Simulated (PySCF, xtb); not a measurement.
CH11N3Si2, SMILES NC[Si@H](N)[SiH2]N. Other conformers were not sampled.

Harmonic wavenumbers (cm⁻¹) from xtb with GFN2-xTB at its own minimum, in rising order: 28, 44, 90, 128, 175, 181, 203, 248, 259, 294, 433, 458, 489, 551, 594, 616, 657, 686, 699, 766, 810, 829, 852, 868, 890, 950, 1074, 1097, 1251, 1332, 1492, 1516, 1530, 1580, 2108, 2172, 2185, 2796, 2965, 3365, 3404, 3457, 3463, 3496, 3500.

Task: What does PySCF with ωB97X-D3(BJ)/def2-SVP give at its own minimum? (An estimate is asked for; the answer gives what the named calculation found.)

Result: 42, 77, 108, 162, 166, 201, 250, 282, 316, 374, 390, 455, 497, 524, 664, 696, 710, 730, 780, 820, 838, 855, 890, 934, 949, 1000, 1081, 1115, 1274, 1348, 1471, 1539, 1553, 1645, 2181, 2220, 2242, 2987, 3090, 3541, 3598, 3614, 3620, 3696, 3718. Paired by order, the mean absolute difference is 64 cm⁻¹ and the zero-point energies are 80.9 and 84.7 kcal/mol.
